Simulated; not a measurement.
Basis sets compared for (MeBe-mu-Me)2 (C₄H₁₂Be₂). The state is a singlet with charge 0. Geometry PBE-D4/def2-SVP. The program on 4 threads of AMD EPYC 9R45 on a shared host; times are rough, and most runs start from earlier orbitals.

```xyz
18

Be   -0.7415   -0.5237   -0.4353
Be    0.6265    0.6161    0.5056
C    -1.3879   -1.7912   -1.3729
C    -0.2006    1.1227   -1.0639
C     2.1614    1.1418    1.0273
C    -0.5011   -0.5372    1.3929
H    -1.0066   -1.8052   -2.4177
H    -2.4970   -1.7118   -1.4629
H    -1.1968   -2.7998   -0.9450
H    -0.0665    2.1318   -0.6047
H     0.4386    1.1051   -1.9687
H    -1.2565    1.1312   -1.4281
H     2.9301    1.0181    0.2297
H     2.1786    2.2288    1.2775
H     2.5465    0.6105    1.9253
H    -1.5962   -0.7532    1.3533
H    -0.4098    0.2580    2.1722
H    -0.0212   -1.4420    1.8155
```

Binding counts from free atoms (Be singlet, C triplet, H doublet) in the same basis, without a counterpoise term.

```
           level  functions  energy (Eh)  HOMO (eV)  LUMO (eV)  binding per atom (eV)  wall time
 PBE-D4/def2-SVP        134    -188.7206      -6.20      -1.13                   3.79     0.55 s
PBE0-D4/def2-SVP        134    -188.7725      -7.59      -0.32                   3.76     0.65 s
```

Problem. Estimate the rows for PBE-D4/def2-TZVP (with forces), PBE0-D4/def2-TZVP.

Solution. 
| level | functions | energy (Eh) | HOMO (eV) | LUMO (eV) | binding per atom (eV) | wall time |
| --- | --- | --- | --- | --- | --- | --- |
| PBE-D4/def2-TZVP (with forces) | 234 | -188.9338 | -6.28 | -1.16 | 3.78 | 1.2 s |
| PBE0-D4/def2-TZVP | 234 | -188.9810 | -7.63 | -0.30 | 3.74 | 1.4 s |
